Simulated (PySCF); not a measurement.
# Finite-field polarisability of Mn²⁺ (manganese, charge +2)

[Ar] 3d5, high-spin 6S determinant. All numbers are calculated (PySCF 2.14, scalar relativity by spin-free X2C-1e, in ANO-RCC-VTZP (6s5p3d2f1g, 59 functions)). Frozen: [Ar]. Energy changes in a uniform field (μhartree):

| axis | F (au) | HF | MP2 | CCSD | CCSD(T) |
| --- | --- | --- | --- | --- | --- |
| x | 0.0081 | -100.432 | -105.339 | -105.798 | -106.158 |
| x | 0.0162 | -401.929 | -421.605 | -423.449 | -424.897 |

Q: Derive α along x at CCSD(T) from the two fields.

A: With ΔE = −αF²/2 − γF⁴/24, α = −(16 ΔE(F) − ΔE(2F))/(6F²) = 3.235 bohr³.

Q: And the mean polarisability at each level?

A: HF 3.061, MP2 3.210, CCSD 3.224, CCSD(T) 3.235 bohr³.

The basis has no added diffuse functions, which lowers α.
